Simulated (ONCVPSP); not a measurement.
## Pseudopotential generation for thorium: ONCV, LDA (Perdew-Zunger), scalar-relativistic.

thorium, optimised norm-conserving Vanderbilt (ONCV), made with ONCVPSP 4.0.1 (LDA (Perdew-Zunger), scalar-relativistic). Core [Xe] 4f14, reference 5d10 6s2 6p6 6d2 7s2. Waves: 6s+7s: rc 1.90 bohr, ncon 4, nbas 9, qcut 6.5 1/bohr, 3 projectors, debl 3.4 Ha; 6p: rc 2.35 bohr, ncon 4, nbas 9, qcut 6.3 1/bohr, 3 projectors, debl 1.3 Ha; 5d+6d: rc 1.55 bohr, ncon 5, nbas 10, qcut 12.1 1/bohr, 2 projectors; f scattering state at 0.15 Ha: rc 1.85 bohr, ncon 5, nbas 9, qcut 5.3 1/bohr, 2 projectors, debl 2.5 Ha. Local part: polynomial inside 1.45 bohr (lpopt 5, dvloc0 0 Ha). Core correction: Teter function fitted to the true core (icmod 2), fcfact 0.55.

Task: Does the generator finish with these settings?

Result: No. ONCVPSP 4.0.1 stopped with "ERROR pspot: first pseudo wave function has node, program will stop": the optimised pseudo-wave of the first projector has a node, so the radial equation cannot be inverted for a potential. It happened in the s channel.

The ONCVPSP run behind this lasted 0.32 s of wall time on one thread (processor not recorded).
